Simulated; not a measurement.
Reaction (substitution at a C–C bond): `C/C=C(/C)F` + `CB(F)[SeH]` → `C[Se]B(C)F` + `C=C(C)F`

Computed with an electronic-structure code on PBE0-D4/def2-TZVP structures; ΔE is electronic, products minus reactants. CBS: MP2 limit from def2 TZ/QZ plus the TZ coupled-cluster correction, frozen cores. Functionals use def2-TZVPP. For Se outer-core shells are correlated without core-valence functions, which leaves a few kJ/mol of doubt a bond. Scalar relativity is left out up to krypton. One conformer a species, not always the lowest.

```json
{"level": "CAM-B3LYP-D4", "ΔE (eV)": "0.17"}
{"level": "HF/def2-TZVPP", "ΔE (eV)": "0.18"}
```

Problem. What does CCSD(T)/CBS give? (Estimate.)

Solution. The calculation gave: +0.13 eV. The listed levels differ from it by 0.04, 0.05 eV.

Largest T1 diagnostic among the species: 0.011.

In def2-TZVPP, CCSD(T) changes the Hartree–Fock value by −0.05 eV (the triples alone add −0.01 eV) and MP2 changes it by −0.07 eV. Leaving LDA and LC-ωPBE aside and taking each functional with its dispersion term where it has one, the values, not all of them listed here, spread over 0.07 eV, from BLYP-D4 to B97M-V. LDA lies +0.08 eV from PBE without D4. At CCSD(T), def2-SVP lies +0.19 eV from the extrapolated value and def2-TZVPP −0.00 eV.

CCSD(T)/CBS has its own doubt, a few kJ/mol and more with outer-core shells, so smaller differences from it don't rank the levels.

Wall times of runs on species here (8 to 12 atoms): BLYP-D4/def2-TZVPP single point (4 runs), 1 to 3.9 s each; PBE0-D4/def2-TZVP vibrational analysis (4 runs), 53 s to 5.4 min each. They ran on 2 to 4 threads of Arm Neoverse V1 or Intel Xeon 6975P-C (where recorded). Some hosts were shared, so the times are rough. The program was a development build.
